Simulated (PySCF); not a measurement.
Species: (CF3CO)2O, C4F6O3.
Bonds: O1–C2 (double), C2–O3, O3–C4, C4–O5 (double), C4–C6, C6–F7, C6–F8, C6–F9, C2–C10, C10–F11, C10–F12, C10–F13.

The same species was optimised twice, with GFN2-xTB and with PBE0-D3(BJ)/def2-SVP (PySCF), and the same property calculations (PySCF, gas phase) were run on both structures.

```csv
coordinate,GFN2-xTB,PBE0-D3(BJ)/def2-SVP,change
C2–C10 (Å),1.562,1.540,-0.022
C4–C6 (Å),1.562,1.540,-0.022
C10–F13 (Å),1.326,1.316,-0.010
C6–F8 (Å),1.326,1.317,-0.009
C10–F11 (Å),1.333,1.327,-0.006
C6–F7 (Å),1.333,1.328,-0.005
C6–F9 (Å),1.333,1.328,-0.005
C10–F12 (Å),1.333,1.328,-0.005
C4=O5 (Å),1.178,1.181,+0.003
O1=C2 (Å),1.178,1.181,+0.003
C2–O3 (Å),1.366,1.367,+0.001
O3–C4 (Å),1.366,1.366,0.000
O3–C4–C6 (°),106.9,108.3,+1.4
O3–C2–C10 (°),106.9,108.2,+1.3
O1–C2–O3 (°),127.7,126.5,-1.2
O3–C4–O5 (°),127.8,126.6,-1.2
C2–C10–F13 (°),110.8,109.7,-1.1
F12–C10–F13 (°),108.3,109.3,+1.0
C2–C10–F12 (°),110.7,109.7,-1.0
F11–C10–F13 (°),108.3,109.3,+1.0
O1–C2–O3–C4 (°),1,21,+20
C2–O3–C4–O5 (°),1,21,+20
O3–C4–C6–F7 (°),-60,-61,-1
O1–C2–C10–F11 (°),120,119,-1
```

Rotational constants: A = 1586, B = 437.4, C = 389.5 MHz (GFN2-xTB) against A = 1639, B = 432.5, C = 395.7 MHz (PBE0-D3(BJ)/def2-SVP). Point groups within 0.08 Å: C2v and C2.

On the GFN2-xTB structure: HOMO (eV) -9.47 [PBE0/pcSseg-1]; LUMO (eV) -2.74 [PBE0/pcSseg-1]; dipole (D) 1.03 [PBE0/pcSseg-1]; GIAO shielding of O1/O5 (mean) (ppm) -151.1 [PBE0/pcSseg-1]; GIAO shielding of C2/C4 (mean) (ppm) 30.0 [PBE0/pcSseg-1]; GIAO shielding of O3 (ppm) 50.6 [PBE0/pcSseg-1]; GIAO shielding of C6/C10 (mean) (ppm) 63.9 [PBE0/pcSseg-1]; GIAO shielding of F7 (×6) (mean) (ppm) 259.4 [PBE0/pcSseg-1].

Q: What do these properties become on the PBE0-D3(BJ)/def2-SVP structure?

A: 
```tsv
property	level	on GFN2-xTB	on PBE0-D3(BJ)/def2-SVP	change
HOMO (eV)	PBE0/pcSseg-1	-9.47	-9.56	-0.09
LUMO (eV)	PBE0/pcSseg-1	-2.74	-2.65	+0.09
dipole (D)	PBE0/pcSseg-1	1.03	1.25	+0.22
energy, GFN2-xTB geometry as zero (kcal/mol)	PBE0/pcSseg-1	0.0	-0.8	-0.8
GIAO shielding of O1/O5 (mean) (ppm)	PBE0/pcSseg-1	-151.1	-157.2	-6.1
GIAO shielding of C2/C4 (mean) (ppm)	PBE0/pcSseg-1	30.0	28.0	-2.0
GIAO shielding of O3 (ppm)	PBE0/pcSseg-1	50.6	45.8	-4.8
GIAO shielding of C6/C10 (mean) (ppm)	PBE0/pcSseg-1	63.9	66.2	+2.3
GIAO shielding of F7 (×6) (mean) (ppm)	PBE0/pcSseg-1	259.4	265.0	+5.6
```

The heavy atoms differ by 0.341 Å rms after alignment. Among bonds between heavy atoms C2–C10 and C4–C6 change most and about equally (-0.022 Å). Changes are differences of the printed values. Neither structure is proved a minimum here.

Conformer computed: `[O:1]=[C:2]([O:3][C:4](=[O:5])[C:6]([F:7])([F:8])[F:9])[C:10]([F:11])([F:12])[F:13]`: O1–C2–O3–C4 21°, C2–O3–C4–O5 21°, O3–C4–C6–F7 -61°, O1–C2–C10–F11 119°.

Wall time of the runs with 13 atoms in the input: PBE0/pcSseg-1 NMR shielding (2 runs), 23 to 32 s each on 1 to 2 threads; PBE0-D3(BJ)/def2-SVP geometry optimisation, 2.8 min on 2 threads. They ran on Intel Xeon Platinum 8488C (where recorded). Each time covers all that its run computed. Some hosts were shared, so the times are rough.
